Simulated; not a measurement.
Values are calculated unless marked as measured or tabulated.
Coulomb parameter of the 5f shell of the berkelium ion Bk+ in the model configuration [Rn] 5f8.5 7s1.5, as a second difference U = [E(n + 0.5) + E(n - 0.5) - 2 E(n)] / (0.5)^2 with all orbitals relaxed. "Bare": the charge of the atom changes with n. "Screened": the 7s shell takes up the change at fixed total charge, which measures U(5f,5f) + U(7s,7s) - 2 U(5f,7s). Code: a radial shooting solver on a logarithmic mesh with Libxc functionals. Model: scalar-relativistic Kohn-Sham, PBE, spin-unpolarised, spherical densities, point nucleus. Estimate both.

Answer. U(bare) = 12.569 eV, U(screened by 7s) = 3.938 eV, against the Slater integral F0(5f,5f) = 20.735 eV with frozen orbitals.

Run times: 5 timed runs behind this took 0.19 to 0.2 s of wall time each (median 0.19 s), on one thread (processor not recorded).
